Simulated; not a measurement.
Values are calculated unless marked as measured or tabulated.
Correlation energies from several functionals, in hartree. Species: Cd+ [Kr] 4d10 5s1; Ac+ [Rn] 7s2; Ra [Rn] 7s2; Sr [Kr] 5s2. Level of theory: non-relativistic Kohn-Sham, PBE, spin-polarised, spherical densities, point nucleus (a radial shooting solver on a logarithmic mesh with Libxc functionals). Every spin shell is full or empty, so the densities are truly spherical. Functionals are evaluated on that one density, not self-consistently.

functional      Cd+      Ac+       Ra       Sr
PW92        -4.5072  -9.2524  -9.1827  -3.4411
PZ          -4.5046  -9.2640  -9.1939  -3.4395
Wigner      -2.5028  -4.7472  -4.7333  -1.9973
PBEsol      -2.8398  -6.1120  -6.0715  -2.1136
P86         -2.8403  -6.1499  -6.1086  -2.1122
PW91        -2.7116  -5.8601  -5.8198  -2.0057
AM05        -4.1974  -8.7299  -8.6623  -3.1806
r2SCAN      -2.5191  -5.5308  -5.4885  -1.8716

Time and hardware: 4 timed runs behind this took 0.28 to 0.5 s of wall time each, on one thread (processor not recorded).
